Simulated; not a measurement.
**Which method gave which barrier?**

Saddle point of C$_{2}$H$_{8}$SeZn, singlet (C₂H₆Zn ([CH3][Zn][CH3]) + H₂Se → CH₄SeZn ([CH3][Zn][SeH]) + CH₄; bonds formed: Zn1–Se5, C2–H4; bonds broken: Zn1–C2, H4–Se5), PBE0-D4/def2-TZVP structure:

```
atom    x (Å)    y (Å)    z (Å)
 Zn1  -0.0567  -0.3371  -0.0035
  C2  -0.1816   1.5249   0.9504
  C3  -1.0098  -1.9420  -0.5474
  H4   1.1708   1.0024   0.3136
 Se5   2.5288   0.2305  -0.4387
  H6  -0.9971   1.9749   0.3755
  H7   0.5368   2.3251   1.1469
  H8  -0.5613   1.2035   1.9253
  H9  -1.0951  -1.9692  -1.6365
 H10  -0.4524  -2.8270  -0.2329
 H11  -2.0131  -1.9882  -0.1204
 H12   2.1308   0.8021  -1.7324
```

Computed with an electronic-structure code (basis: def2-TZVPP, with def2-QZVPP for the basis limit); correlated methods freeze the cores. The 3s and 3p shells of Cu and Zn are frozen; filled d shells are correlated. The def2 sets are not built for correlating such inner shells, so the correlated values are less sure here. Extrapolation: Hartree–Fock as exp(−7.88 √X), correlation as X^−2.97. Four methods, as single points on the PBE0-D4 structures, gave these electronic barriers from the start structure: 16.15, 18.20, 21.17, 30.20 kcal/mol.

Q: The methods were, in alphabetical order, BLYP-D4, CCSD(T), HF, PBE0-D4. Which gave which? (A judgement: the text doesn't fix the answer.)

A: By the calculation: PBE0-D4 16.15; BLYP-D4 18.20; CCSD(T) 21.17; HF 30.20 kcal/mol. For comparison, CCSD(T) at an estimated basis limit (MP2 extrapolated from triple and quadruple zeta, plus CCSD(T) − MP2 in triple zeta) gives 19.60 kcal/mol.

No T1 diagnostic of these runs exceeds 0.012. The end structure is not quite a true minimum (one mode of 29i cm⁻¹).

Exchanges of this kind with a chalcogen hydride build sulfide and selenide films.

Labels in which every atom is bracketed show which atoms are joined, not bond orders.

For scale, one of the runs: CCSD(T)/def2-TZVPP, 286 basis functions, launched by `dft run in.yaml --threads 4 --pin off --events-out ev --progress --plain --max-ram 41984MiB --backend cuda --devices 0, --max-vram 37GiB`. The run took 7 s on 4 CPU threads of an AMD EPYC 7R13 and a share of one NVIDIA H100 (shared host), with 0.84 GiB of host memory at its peak.
